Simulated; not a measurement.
H4O4Si, singlet, geometry from GFN2-xTB; MP2/STO-3G.

Starting point, a job that works:

The program was given this input:
Input:
```yaml
crystal:
  periodic: [false, false, false]
  atoms:
    - {symbol: O, position_ang: [0.71655418, 1.18982663, -0.84296995]}
    - {symbol: Si, position_ang: [-0.00000000, -0.00000000, 0.00000000]}
    - {symbol: O, position_ang: [-1.02814201, 0.71678285, 1.03386749]}
    - {symbol: O, position_ang: [-0.68738808, -0.99172487, -1.08798669]}
    - {symbol: O, position_ang: [0.99897591, -0.91488460, 0.89708915]}
    - {symbol: H, position_ang: [1.01009778, 1.96488292, -0.37378436]}
    - {symbol: H, position_ang: [-1.39938075, 0.19534961, 1.73906562]}
    - {symbol: H, position_ang: [-1.15878807, -0.60533841, -1.81976724]}
    - {symbol: H, position_ang: [1.54807104, -1.55489412, 0.45448598]}
basis:
  gaussian:
    orbitals: STO-3G
magnetization: {spin_polarized: false}
correlation: {method: mp2}
```

It converges to -583.52319 Eh.

Edit:
```diff
 crystal:
-  periodic: [false, false, false]
   atoms:
```

Question: Predict the outcome of the edited job.

Answer: periodic was left out. The program stops before any SCF cycle: `Error: YAML parse error: error: line 2 column 3: crystal: missing field 'lattice' (a structure is typed as 'lattice' and 'atoms', a molecule's as 'atoms' in Å alone, or read from a run's directory, 'checkpoint')`.

Edit:
```diff
     orbitals: STO-3G
-magnetization: {spin_polarized: false}
+magnetization: {spin_polarized: true, initial_magnetization: 2}
 correlation: {method: mp2}
```

Question: What happens when this is run?

Answer: 2 unpaired electrons were typed, another state of the same parity. The run ends without an error, but with the wrong result: -583.14888 Eh against -583.52319 Eh for the correct input (234.9 kcal/mol). Signs: <S^2> 2.01 in place of 0.00.

Edit:
```diff
 correlation: {method: mp2}
+total_charge: 0.5
```

Question: Predict the outcome of the edited job.

Answer: The charge isn't a whole number. The program stops before any SCF cycle: `Error: invalid value for 'total_charge': a molecule in open space takes a whole number`.
